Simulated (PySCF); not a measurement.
H$_{6}$AlN (SMILES N.[AlH3]), singlet, at a GFN2-xTB geometry (such geometries of metal compounds can be far from the true shape), atoms displaced at random by about 0.03 Å a coordinate; PBE0/def2-SVP, gradient (PySCF).

Input for PySCF:
```python
from pyscf import gto, scf, dft

mol = gto.M(
    atom='''
Al   -0.66673317   -0.11637767    0.50251941
H     0.09349005   -0.74914799    1.69581369
H    -1.12269863    1.36831895    0.57166204
H    -1.46078426   -1.10321381   -0.53490593
N     0.96788830    0.17166715   -0.78824683
H     0.70732267    0.61688212   -1.57836151
H     1.43769379   -0.69846174   -0.97283054
H     1.69932134    0.78818560   -0.16869155
''',
    basis='def2-svp',
    verbose=4,
)

mf = dft.RKS(mol)
mf.xc = 'pbe0'
mf.conv_tol = 1e-6
mf.kernel()
g = mf.nuc_grad_method()
grad = g.kernel()
```

The log (banner, timings and long lists left out):

```
PySCF version 2.14.0

[INPUT] verbose = 4
[INPUT] num. atoms = 8
[INPUT] num. electrons = 26
[INPUT] charge = 0
[INPUT] spin (= nelec alpha-beta = 2S) = 0
[INPUT] symmetry False subgroup None
[INPUT] Mole.unit = angstrom
[INPUT] Symbol           X                Y                Z      unit          X                Y                Z       unit  Magmom
[INPUT]  1 Al    -0.666733170000  -0.116377670000   0.502519410000 AA   -1.259943089463  -0.219921923315   0.949624057178 Bohr   0.0
[INPUT]  2 H      0.093490050000  -0.749147990000   1.695813690000 AA    0.176670589872  -1.415684527868   3.204623432388 Bohr   0.0
[INPUT]  3 H     -1.122698630000   1.368318950000   0.571662040000 AA   -2.121592931124   2.585748066552   1.080284691410 Bohr   0.0
[INPUT]  4 H     -1.460784260000  -1.103213810000  -0.534905930000 AA   -2.760482178475  -2.084771957738  -1.010825710106 Bohr   0.0
[INPUT]  5 N      0.967888300000   0.171667150000  -0.788246830000 AA    1.829043806171   0.324403898085  -1.489570627257 Bohr   0.0
[INPUT]  6 H      0.707322670000   0.616882120000  -1.578361510000 AA    1.336646127996   1.165738257941  -2.982670979455 Bohr   0.0
[INPUT]  7 H      1.437693790000  -0.698461740000  -0.972830540000 AA    2.716847514088  -1.319901397087  -1.838383286213 Bohr   0.0
[INPUT]  8 H      1.699321340000   0.788185600000  -0.168691550000 AA    3.211251930229   1.489454919326  -0.318780829028 Bohr   0.0

nuclear repulsion = 61.7564371949363
number of shells = 32
number of NR pGTOs = 102
number of NR cGTOs = 62
basis = def2-svp
ecp = {}

******** <class 'pyscf.dft.rks.RKS'> ********
method = RKS
initial guess = minao
damping factor = 0
level_shift factor = 0
DIIS = <class 'pyscf.scf.diis.CDIIS'>
diis_start_cycle = 1
diis_space = 8
diis_damp = 0
SCF conv_tol = 1e-06
SCF conv_tol_grad = None
SCF max_cycles = 50
direct_scf = True
direct_scf_tol = 1e-13
XC library pyscf.dft.libxc version 7.1.2
    S. Lehtola, C. Steigemann, M. J. T. Oliveira, and M. A. L. Marques,  SoftwareX 7, 1–5 (2018)
XC functionals = pbe0
    C. Adamo and V. Barone,  J. Chem. Phys. 110, 6158 (1999)
    M. Ernzerhof and G. E. Scuseria,  J. Chem. Phys. 110, 5029 (1999)
radial grids:
    Treutler-Ahlrichs [JCP 102, 346 (1995); DOI:10.1063/1.469408] (M4) radial grids

becke partition: Becke, JCP 88, 2547 (1988); DOI:10.1063/1.454033
pruning grids: <function nwchem_prune>
grids dens level: 3
symmetrized grids: False
atomic radii adjust function: <function treutler_atomic_radii_adjust>
small_rho_cutoff = 0
Set gradient conv threshold to 0.001
Initial guess from minao.
tot grids = 91936
init E= -300.21186073218
  HOMO = -0.322341663226807  LUMO = -0.0370312827351853  gap/eV = 7.76369
cycle= 1 E= -300.450278288739  delta_E= -0.238  |g|= 0.25  |ddm|= 2.29
  HOMO = -0.237979905710241  LUMO = 0.00242330691864456  gap/eV = 6.54170
cycle= 2 E= -300.46058630229  delta_E= -0.0103  |g|= 0.212  |ddm|= 0.444
  HOMO = -0.26027487419871  LUMO = -0.00538504212892787  gap/eV = 6.93591
cycle= 3 E= -300.46973161998  delta_E= -0.00915  |g|= 0.0563  |ddm|= 0.195
  HOMO = -0.268525341443159  LUMO = -0.00109285545860072  gap/eV = 7.27721
cycle= 4 E= -300.470483572824  delta_E= -0.000752  |g|= 0.00422  |ddm|= 0.0475
  HOMO = -0.267722525810323  LUMO = -0.000926494816574142  gap/eV = 7.25989
cycle= 5 E= -300.470488128854  delta_E= -4.56e-06  |g|= 0.000789  |ddm|= 0.00575
  HOMO = -0.267721392654129  LUMO = -0.00093407795861955  gap/eV = 7.25965
cycle= 6 E= -300.470488327961  delta_E= -1.99e-07  |g|= 6.48e-05  |ddm|= 0.00116
  HOMO = -0.267700259728415  LUMO = -0.00093865191830611  gap/eV = 7.25895
Extra cycle  E= -300.470488328911  delta_E= -9.5e-10  |g|= 5.06e-05  |ddm|= 0.000162
converged SCF energy = -300.470488328911

******** <class 'pyscf.grad.rks.Gradients'> for <class 'pyscf.dft.rks.RKS'> ********
unit = Eh/Bohr
grid_response = False
--------------- RKS gradients ---------------
         x                y                z
0 Al     0.0019612372     0.0112957146     0.0254804007
1 H    -0.0060691622     0.0059345521    -0.0126761606
2 H     0.0053174360    -0.0128454737    -0.0028230085
3 H     0.0001784681    -0.0027653308    -0.0066097517
4 N    -0.0593795158    -0.0046192693    -0.1272768913
5 H     0.0172758579    -0.0411168315     0.0709698456
6 H    -0.0043085284     0.0097121280     0.0070209201
7 H     0.0450233210     0.0344101995     0.0459056205
----------------------------------------------
```
